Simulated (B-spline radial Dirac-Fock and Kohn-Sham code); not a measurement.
## Electron momentum distribution of Cm³⁺: Compton profiles

System: the Cm³⁺ ion in the configuration [Rn] 5f7.

Method: the impulse approximation on relativistic Hartree-Fock (Dirac-Fock) wave functions, averaged over the configuration. Computed with a B-spline atomic structure program. pz is in atomic units of momentum; subshell profiles are per electron, for a selection of subshells; open shells are spread over both j values by their weights.

```
 pz   J total   J 5d3/2   J 6s1/2   J 6p1/2   J 6p3/2
0.8     8.455     0.131     0.222     0.288     0.301
  1     7.850     0.131     0.144     0.238     0.229
1.2     7.258     0.130    0.0913     0.183     0.158
1.4     6.738     0.129    0.0612     0.131     0.100
1.6     6.307     0.127    0.0476    0.0883    0.0608
1.8     5.951     0.123    0.0435    0.0573    0.0373
  2     5.643     0.119    0.0431    0.0375    0.0255
2.5     4.949     0.103    0.0394    0.0197    0.0196
  3     4.272    0.0819    0.0275    0.0185    0.0186
  4     3.139    0.0412   0.00847    0.0132   0.00904
  5     2.473    0.0167   0.00506   0.00538   0.00304
  7     1.823   0.00564   0.00347   0.00191   0.00190
 10     1.155   0.00436  0.000693   0.00108  0.000628
 15    0.5756  0.000737  0.000422  0.000197  0.000203
 20    0.3312  0.000397  9.38e-05  0.000159  0.000111
 30    0.1349  0.000237  5.24e-05  2.27e-05  1.52e-05
 40   0.06551  7.55e-05  1.87e-05  1.13e-05  1.33e-05
 60   0.02173  7.25e-06  1.96e-06  7.12e-06  4.77e-06
100  0.005284    < 1e-6  1.32e-06  1.14e-06    < 1e-6
```

Q: What is the peak value J(0), and which subshell contributes most to it?

A: J(0) = 9.635. The 6p3/2 subshell gives the largest part, 17 %.

Mean momentum ⟨p⟩ by subshell (a.u.): 1s1/2 121, 2s1/2 43.0, 2p1/2 55.5, 2p3/2 43.5, 3s1/2 21.1, 3p1/2 25.1, 3p3/2 21.5, 3d3/2 25.8, 3d5/2 24.8, 4s1/2 11.3, 4p1/2 12.8, 4p3/2 11.3, 4d3/2 12.7, 4d5/2 12.3, 4f5/2 13.5, 4f7/2 13.3, 5s1/2 5.76, 5p1/2 6.20, 5p3/2 5.50, 5d3/2 5.62, 5d5/2 5.41, 5f5/2 4.35, 5f7/2 4.24, 6s1/2 2.44, 6p1/2 2.50, 6p3/2 2.12.
